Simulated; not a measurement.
Ne+, configuration [He] 2s2 2p5. Calculated with a radial shooting solver on a logarithmic mesh with Libxc functionals: Dirac Kohn-Sham, PBE, spin-unpolarised, spherical densities, finite nucleus; open shells are shared between the two j in proportion to 2j + 1; Fermi nuclear charge, rms radius 3.0055 fm.

X-ray form factor f0, the Fourier transform of the density (f0(0) = 9):

sin(theta)/lambda (1/angstrom)  f0 (electrons)
0.05                                     8.874
0.1                                      8.514
0.15                                     7.968
0.2                                      7.302
0.25                                     6.580
0.3                                      5.857
0.4                                      4.554
0.5                                      3.539
0.6                                      2.814
0.8                                      1.990
1                                        1.617
1.25                                     1.382
1.5                                      1.219
2                                        0.929

Cost: the calculation behind this took 0.05 s (wall time) on one thread (processor not recorded).
